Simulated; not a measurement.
Values are calculated unless marked as measured or tabulated.
Spin polarisation of the 5f3 shell in neutral uranium. Start: [Rn] 5f(up 1.5, down 1.5) 6d(up 0.5, down 0.5) 7s2; electrons of 5f are moved from spin down to spin up, other shells keep equal spins. Code: a radial shooting solver on a logarithmic mesh with Libxc functionals. Model: scalar-relativistic Kohn-Sham, r2SCAN, spin-polarised, spherical densities, finite nucleus; meta-GGA in the generalised Kohn-Sham scheme; Fermi nuclear charge, rms radius of each element as measured or else 0.836 A^(1/3) + 0.57 fm. Estimate the energy gained and the exchange splitting at a moment of 3 Bohr magnetons.

Answer. At moment 3 the spin-polarisation energy is -1.609 eV and the 5f exchange splitting 2.147 eV, that is 0.716 eV per Bohr magneton; E = -I m^2/4 would give I = 0.715 eV.

Run times: of two timed runs behind this, the shorter took 0.3 s of wall time and the longer 0.32 s, on one thread (processor not recorded).
